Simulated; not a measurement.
Reactions of CH3BrClFSi (`F[SiH2]C(Cl)Br`).

Computed with an electronic-structure code on PBE0-D4/def2-TZVP structures; ΔE is electronic, products minus reactants. CCSD(T)/CBS adds triple-zeta CCSD(T) − MP2 to the extrapolated MP2 energy (def2 sets, frozen cores). This one scheme is used for every species. Functionals use def2-TZVPP. For Br outer-core shells are correlated without core-valence functions, which leaves a few kJ/mol of doubt a bond. Scalar relativity is left out up to krypton. Each species was taken in one conformer, which may not be the lowest.

```json
{"reaction": "`F[SiH2]C(Cl)Br` + `C=CB(S)Cl` → `C=CB(S)[SiH2]F` + `ClC(Cl)Br`", "r2SCAN-D4 (eV)": "1.97", "CCSD(T)/CBS(def2) (eV)": "1.98"}
{"reaction": "`F[SiH2]C(Cl)Br` + `N=CF` → `F/C=N/[SiH2]F` + `ClCBr`", "r2SCAN-D4 (eV)": "-0.72", "CCSD(T)/CBS(def2) (eV)": "-0.67"}
{"reaction": "`F[SiH2]C(Cl)Br` + `CC(C)(O)F` → `CC(O)(F)[SiH2]F` + `CC(Cl)Br`", "r2SCAN-D4 (eV)": "0.34", "CCSD(T)/CBS(def2) (eV)": "0.36"}
{"reaction": "`F[SiH2]C(Cl)Br` + `C[SiH](O)F` → `O[SiH](F)[SiH2]F` + `CC(Cl)Br`", "r2SCAN-D4 (eV)": "0.60", "CCSD(T)/CBS(def2) (eV)": "0.62"}
{"reaction": "`F[SiH2]C(Cl)Br` + `CN[SiH2]O` → `CN([SiH2]O)[SiH2]F` + `ClCBr`", "r2SCAN-D4 (eV)": "-0.82", "CCSD(T)/CBS(def2) (eV)": "-0.84"}
```

Largest T1 diagnostic: 0.014, for `C=CB(S)[SiH2]F`.

Wall-clock times of runs on species here: PBE0-D4/def2-TZVP vibrational analysis (10 runs), 15 s to 2.9 min each. They ran on 2 to 4 threads of Arm Neoverse V1 or Arm Neoverse V2 (where recorded), plus one NVIDIA H100 GPU for one of the runs. Some shared hosts and GPUs; development build.
